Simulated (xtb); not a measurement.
C₄H₁₆Ga₂N₂, singlet, at a GFN2-xTB geometry (such geometries of metal compounds can be far from the true shape); GFN2-xTB with ALPB(water) (xtb 6.7.1).

Input for xtb:
```
$ xtb mol.xyz --gfn 2 --chrg 0 --uhf 0 --alpb water --json

# file mol.xyz
24

Ga     1.48602766    -0.02870464     0.00277676
Ga    -1.48602811     0.02870452    -0.00252355
N      0.02735221     1.41668289     0.00722239
H      0.04076898     2.03652069    -0.80235586
H      0.03768029     2.02679436     0.82422060
C      2.29678491    -0.04527347     1.85729481
H      2.90717867    -0.93629458     2.02914745
H      1.50838124    -0.03041697     2.61620418
H      2.94112821     0.82134301     2.03000868
C      2.28608292    -0.04324711    -1.85631290
H      2.89525504    -0.93410565    -2.03310112
H      2.92920581     0.82359563    -2.03223986
H      1.49282297    -0.02755555    -2.61019969
N     -0.02737561    -1.41668884     0.00583406
H     -0.03788947    -2.03578903    -0.80435127
H     -0.04063103    -2.02754412     0.82223400
C     -2.30342741     0.04358567     1.84909087
H     -2.94838423    -0.82318670     2.01870474
H     -2.91443469     0.93445089     2.01956597
H     -1.51774898     0.02803671     2.61080744
C     -2.27941464     0.04494146    -1.86445493
H     -2.92190140    -0.82173964    -2.04347534
H     -1.48345757     0.02993521    -2.61550753
H     -2.88795063     0.93596164    -2.04261408
```

It wrote (shortened):

```
   ID    Z sym.   atoms
    1   31 Ga     1, 2
    2    7 N      3, 14
    3    1 H      4, 5, 7-9, 11-13, 15, 16, 18-20, 22-24
    4    6 C      6, 10, 17, 21

           -------------------------------------------------
          |                Calculation Setup                |
           -------------------------------------------------

molecular fragmentation (1/2 indicates fragments):
111111111111111111112222
# atoms in fragment 1/2:    20     4
 fragment masses (1/2) :      216.59       15.03
CMA distance (Bohr)    :   6.095
constraining FC (au)   :  0.0500

           -------------------------------------------------
          |                 G F N 2 - x T B                 |
           -------------------------------------------------

      * Solvation model:               ALPB
        Solvent                        water
        Parameter file                 internal GFN2-xTB/ALPB
        Dielectric constant                8.0200E+01
        Reference state                gsolv [1 M gas/solution]
        Free energy shift                  1.0808E-03 Eh       6.7819E-01 kcal/mol
        Temperature                        2.9815E+02 K
        Density                            1.0000E+00 kg/L
        Solvent mass                       1.8000E+01 g/mol
        Interaction kernel             P16
        Born radius scaling (c1)           1.4744E+00
        Born radii integrator          GBOBC
        Born offset                        0.0000E+00 a0       0.0000E+00 AA
        H-bond correction              true
        Ion screening                  false
        Surface tension                    1.0000E-05 Eh       1.5569E+01 dyn/cm
        Grid points                               230 per atom

          ...................................................
          :                      SETUP                      :
          :.................................................:
          :  # basis functions                  60          :
          :  # atomic orbitals                  58          :
          :  # shells                           34          :
          :  # electrons                        48          :
          :  max. iterations                   250          :
          :  Hamiltonian                  GFN2-xTB          :
          :  restarted?                      false          :
          :  GBSA solvation                   true          :
          :  PC potential                    false          :
          :  electronic temp.          300.0000000     K    :
          :  accuracy                    1.0000000          :
          :  -> integral cutoff          0.2500000E+02      :
          :  -> integral neglect         0.1000000E-07      :
          :  -> SCF convergence          0.1000000E-05 Eh   :
          :  -> wf. convergence          0.1000000E-03 e    :
          :  Broyden damping             0.4000000          :
          :  net charge                          0          :
          :  unpaired electrons                  0          :
          ...................................................

 iter      E             dE          RMSdq      gap      omega  full diag
   1    -25.2360938 -0.252361E+02  0.106E+01    5.76       0.0  T
   2    -25.2624277 -0.263340E-01  0.720E+00    5.89       1.0  T
   3    -25.2632942 -0.866469E-03  0.119E+00    5.80       1.0  T
   4    -25.2654235 -0.212928E-02  0.570E-01    5.80       1.0  T
   5    -25.2655687 -0.145214E-03  0.275E-01    5.83       1.0  T
   6    -25.2655553  0.134493E-04  0.276E-01    5.82       1.0  T
   7    -25.2655959 -0.406292E-04  0.490E-02    5.83       1.0  T
   8    -25.2655988 -0.292537E-05  0.150E-02    5.83       1.4  T
   9    -25.2655996 -0.798906E-06  0.113E-03    5.83      18.1  T
  10    -25.2655996 -0.489314E-08  0.466E-04    5.83      43.8  T
  11    -25.2655996 -0.406512E-09  0.825E-05    5.83     247.4  T

   *** convergence criteria satisfied after 11 iterations ***

[...]
         :: total energy             -24.974175101538 Eh    ::
[...]
    11   1 H        0.924     0.048     2.340     2.392
    12   1 H        0.924     0.048     2.340     2.392
    13   1 H        0.924     0.070     2.088     2.260
    14   7 N        3.266    -0.345    28.861     7.979
    15   1 H        0.860     0.190     1.158     1.686
    16   1 H        0.860     0.190     1.158     1.686
    17   6 C        3.628    -0.161    24.097     7.070
    18   1 H        0.924     0.048     2.340     2.392
    19   1 H        0.924     0.048     2.341     2.392
    20   1 H        0.924     0.070     2.088     2.260
    21   6 C        3.628    -0.161    24.094     7.070
    22   1 H        0.924     0.048     2.340     2.392
    23   1 H        0.924     0.070     2.088     2.260
    24   1 H        0.924     0.048     2.340     2.392

 Mol. C6AA /au·bohr⁶  :       6589.602075
 Mol. C8AA /au·bohr⁸  :     291249.127595
 Mol. α(0) /au        :        145.689647

Wiberg/Mayer (AO) data.
largest (>0.10) Wiberg bond orders for each atom

 ---------------------------------------------------------------------------
     #   Z sym  total        # sym  WBO       # sym  WBO       # sym  WBO
 ---------------------------------------------------------------------------
     1  31 Ga   3.609 --    10 C    0.925     6 C    0.925    14 N    0.636
                             3 N    0.636
     2  31 Ga   3.609 --    21 C    0.925    17 C    0.925     3 N    0.636
                            14 N    0.636
     3   7 N    3.383 --     4 H    0.916     5 H    0.916     2 Ga   0.636
                             1 Ga   0.636
     4   1 H    0.964 --     3 N    0.916
     5   1 H    0.964 --     3 N    0.916
     6   6 C    3.961 --     7 H    0.936     9 H    0.936     8 H    0.927
                             1 Ga   0.925    10 C    0.122
     7   1 H    0.997 --     6 C    0.936
     8   1 H    0.995 --     6 C    0.927
     9   1 H    0.997 --     6 C    0.936
    10   6 C    3.962 --    11 H    0.936    12 H    0.936    13 H    0.927
                             1 Ga   0.925     6 C    0.122
    11   1 H    0.998 --    10 C    0.936
    12   1 H    0.998 --    10 C    0.936
    13   1 H    0.995 --    10 C    0.927
    14   7 N    3.383 --    15 H    0.916    16 H    0.916     1 Ga   0.636
                             2 Ga   0.636
    15   1 H    0.964 --    14 N    0.916
    16   1 H    0.964 --    14 N    0.916
    17   6 C    3.961 --    19 H    0.936    18 H    0.936    20 H    0.927
                             2 Ga   0.925    21 C    0.122
    18   1 H    0.997 --    17 C    0.936
    19   1 H    0.997 --    17 C    0.936
    20   1 H    0.995 --    17 C    0.927
    21   6 C    3.962 --    24 H    0.936    22 H    0.936    23 H    0.927
                             2 Ga   0.925    17 C    0.122
    22   1 H    0.998 --    21 C    0.936
    23   1 H    0.995 --    21 C    0.927
    24   1 H    0.998 --    21 C    0.936
 ---------------------------------------------------------------------------

Topologies differ in total number of bonds
Writing topology from bond orders to xtbtopo.mol

molecular dipole:
                 x           y           z       tot (Debye)
 q only:       -0.000      -0.000       0.003
   full:       -0.000      -0.000       0.006       0.016
molecular quadrupole (traceless):
                xx          xy          yy          xz          yz          zz
 q only:       -5.629       0.177       3.514      -0.014       0.001       2.115
  q+dip:      -12.091       0.344       5.691      -0.033       0.000       6.399
   full:       -7.657       0.297       7.683      -0.014       0.004      -0.027

           -------------------------------------------------
          | TOTAL ENERGY              -24.974175101538 Eh   |
          | GRADIENT NORM               0.000855471457 Eh/α |
          | HOMO-LUMO GAP               5.833056939069 eV   |
           -------------------------------------------------

normal termination of xtb
```
